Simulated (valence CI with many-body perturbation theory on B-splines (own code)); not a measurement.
## Rn46+: M1 decay

Calculated by relativistic CI+MBPT: four valence electrons over a frozen Dirac-Fock core [Kr], radial functions for each j: 9 s, 9 p, 10 d, 8 f, 5 g, 3 h, 1 i, with the one-electron correlation potential Σ1 (screened to all orders), the two-electron term Σ2, the three-electron term Σ3, Breit, model QED; selected single and double excitations, second order for the rest (own B-spline code, finite nucleus).

The last digits are not significant, and no measured levels were compared; by estimate large intervals hold to a few tenths of a per cent, small ones and those within an open d or f shell to about a per cent. The list stops below the first excitations out of the core. Only levels of the ground parity were solved; by the run's estimate the other parity begins above the list, which can be wrong where configurations are misplaced.

Lines 1 to 50 of 101 in falling wavelength, among levels below 1318700 cm⁻¹, chosen from the decays that carry over 1 % of a level's rate. Wavelengths and rates use the calculated energies. Weak lines are less certain than strong ones. Lines between different terms over intervals too small for the method are left out, as are lines whose strength nearly cancels. The highest levels of a list are the least certain. Branching is blank where the lifetime is uncertain.

Levels are named by their leading jj configuration (3d3/2^4 stands for four electrons in 3d with j = 3/2), which in mixed levels can hold well under half, so a name can repeat and another be missing. Letters in brackets count levels of one name in rising energy.

```tsv
λ vac (Å)	Upper	Lower	Type	A (s⁻¹)	Branch %
8244	(4d3/2^3 4d5/2) J=3	(4d3/2^3 4d5/2) J=2	M1	1.90e+01	18.5
7041	(4d3/2^2 4d5/2^2) J=6	(4d3/2^2 4d5/2^2) J=5	M1	1.95e+01	14.9
4491	(4d3/2^3 4d5/2) J=3	(4d3/2^3 4d5/2) J=4	M1	8.37e+01	81.5
1672	(4d3/2^3 4d5/2) J=2	(4d3/2^3 4d5/2) J=1	M1	2.78e+03	82.6
1504	(4d3/2^2 4d5/2^2) J=2 [d]	(4d3/2^2 4d5/2^2) J=2 [c]	M1	2.34e+03	5.5
1338	(4d3/2^2 4d5/2^2) J=2 [b]	(4d3/2^2 4d5/2^2) J=2 [a]	M1	1.93e+03	1.0
870.5	(4d3/2^2 4d5/2^2) J=2 [d]	(4d3/2^2 4d5/2^2) J=2 [b]	M1	1.40e+03	3.3
780.4	(4d3/2^2 4d5/2^2) J=4 [c]	(4d3/2^2 4d5/2^2) J=4 [a]	M1	3.20e+03	1.6
730.7	(4d3/2^2 4d5/2^2) J=2 [d]	(4d3/2^2 4d5/2^2) J=1	M1	6.26e+02	1.5
584.0	(4d3/2^2 4d5/2^2) J=2 [d]	(4d3/2^2 4d5/2^2) J=3 [a]	M1	2.56e+03	6.0
499.2	(4d3/2^2 4d5/2^2) J=0 [b]	(4d3/2^2 4d5/2^2) J=1	M1	4.16e+04	18.9
490.6	(4d3/2 4d5/2^3) J=3 [a]	(4d3/2^2 4d5/2^2) J=4 [c]	M1	1.78e+04	1.3
474.9	(4d3/2 4d5/2^3) J=1 [b]	(4d3/2^2 4d5/2^2) J=0 [b]	M1	6.53e+04	6.6
471.8	(4d3/2 4d5/2^3) J=2 [a]	(4d3/2^2 4d5/2^2) J=2 [d]	M1	1.47e+04	1.3
454.5	(4d3/2 4d5/2^3) J=3 [b]	(4d3/2^2 4d5/2^2) J=2 [d]	M1	2.30e+04	2.8
449.7	(4d3/2 4d5/2^3) J=3 [a]	(4d3/2^2 4d5/2^2) J=2 [c]	M1	1.46e+04	1.0
390.9	(4d3/2^2 4d5/2^2) J=2 [a]	(4d3/2^3 4d5/2) J=3	M1	1.54e+04	1.5
373.2	(4d3/2^2 4d5/2^2) J=2 [a]	(4d3/2^3 4d5/2) J=2	M1	1.68e+05	16.2
373.2	(4d3/2 4d5/2^3) J=3 [b]	(4d3/2^2 4d5/2^2) J=4 [c]	M1	8.92e+03	1.1
371.3	(4d3/2^2 4d5/2^2) J=4 [a]	(4d3/2^3 4d5/2) J=3	M1	6.47e+04	10.5
369.4	(4d3/2 4d5/2^3) J=3 [a]	(4d3/2^2 4d5/2^2) J=2 [b]	M1	2.13e+04	1.5
364.9	(4d3/2 4d5/2^3) J=1 [b]	(4d3/2^2 4d5/2^2) J=2 [d]	M1	1.83e+05	18.4
364.7	(4d3/2^2 4d5/2^2) J=3 [a]	(4d3/2^3 4d5/2) J=3	M1	3.53e+05	58.2
362.9	(4d3/2 4d5/2^3) J=3 [c]	(4d3/2^2 4d5/2^2) J=2 [d]	M1	6.25e+04	8.8
362.6	(4d3/2 4d5/2^3) J=3 [a]	(4d3/2^2 4d5/2^2) J=4 [b]	M1	5.30e+04	3.7
361.1	(4d3/2 4d5/2^3) J=4 [a]	(4d3/2^2 4d5/2^2) J=3 [b]	M1	1.31e+04	1.0
359.1	(4d3/2 4d5/2^3) J=2 [a]	(4d3/2^2 4d5/2^2) J=2 [c]	M1	4.29e+04	3.9
349.2	(4d3/2^2 4d5/2^2) J=3 [a]	(4d3/2^3 4d5/2) J=2	M1	2.50e+05	41.3
349.0	(4d3/2 4d5/2^3) J=3 [b]	(4d3/2^2 4d5/2^2) J=2 [c]	M1	1.53e+04	1.8
344.8	(4d3/2 4d5/2^3) J=1 [a]	(4d3/2^2 4d5/2^2) J=2 [b]	M1	5.46e+04	3.1
343.0	(4d3/2 4d5/2^3) J=2 [b]	(4d3/2^2 4d5/2^2) J=2 [d]	M1	3.31e+04	4.6
342.9	(4d3/2^2 4d5/2^2) J=4 [a]	(4d3/2^3 4d5/2) J=4	M1	5.49e+05	89.4
341.6	(4d3/2^3 4d5/2) J=1	(4d3/2^4) J=0	M1	6.06e+05	100.0
330.3	(4d3/2 4d5/2^3) J=5	(4d3/2^2 4d5/2^2) J=4 [b]	M1	2.60e+05	36.7
327.2	(4d3/2 4d5/2^3) J=4 [a]	(4d3/2^2 4d5/2^2) J=5	M1	5.72e+04	4.5
320.5	(4d3/2 4d5/2^3) J=1 [a]	(4d3/2^2 4d5/2^2) J=1	M1	3.32e+05	19.0
318.3	(4d3/2^2 4d5/2^2) J=5	(4d3/2^3 4d5/2) J=4	M1	3.02e+05	99.9
311.9	(4d3/2^2 4d5/2^2) J=3 [b]	(4d3/2^3 4d5/2) J=3	M1	8.46e+04	21.2
311.8	(4d3/2^2 4d5/2^2) J=1	(4d3/2^3 4d5/2) J=2	M1	5.75e+05	99.1
310.3	(4d3/2 4d5/2^3) J=5	(4d3/2^2 4d5/2^2) J=6	M1	1.36e+05	19.2
309.3	(4d3/2 4d5/2^3) J=4 [a]	(4d3/2^2 4d5/2^2) J=3 [a]	M1	2.96e+05	23.3
309.1	(4d3/2 4d5/2^3) J=3 [c]	(4d3/2^2 4d5/2^2) J=4 [c]	M1	3.30e+05	46.4
307.2	(4d3/2^2 4d5/2^2) J=4 [b]	(4d3/2^3 4d5/2) J=3	M1	1.20e+05	
306.3	(4d3/2 4d5/2^3) J=6	(4d3/2^2 4d5/2^2) J=6	M1	2.70e+05	45.8
306.0	(4d3/2 4d5/2^3) J=2 [a]	(4d3/2^2 4d5/2^2) J=2 [b]	M1	2.90e+05	26.1
305.7	(4d3/2 4d5/2^3) J=3 [a]	(4d3/2^2 4d5/2^2) J=3 [a]	M1	4.90e+05	34.5
305.4	(4d3/2^2 4d5/2^2) J=0 [a]	(4d3/2^3 4d5/2) J=1	M1	1.43e+06	100.0
305.1	(4d3/2^2 4d5/2^2) J=2 [a]	(4d3/2^3 4d5/2) J=1	M1	8.53e+05	82.3
305.0	(4d3/2 4d5/2^3) J=4 [b]	(4d3/2^2 4d5/2^2) J=4 [c]	M1	2.09e+05	26.8
304.7	(4d3/2 4d5/2^3) J=4 [a]	(4d3/2^2 4d5/2^2) J=4 [a]	M1	8.92e+05	70.2
```

Cost: the run behind this took 2.3 min on one thread of Arm Neoverse V1. The host was shared with other jobs.
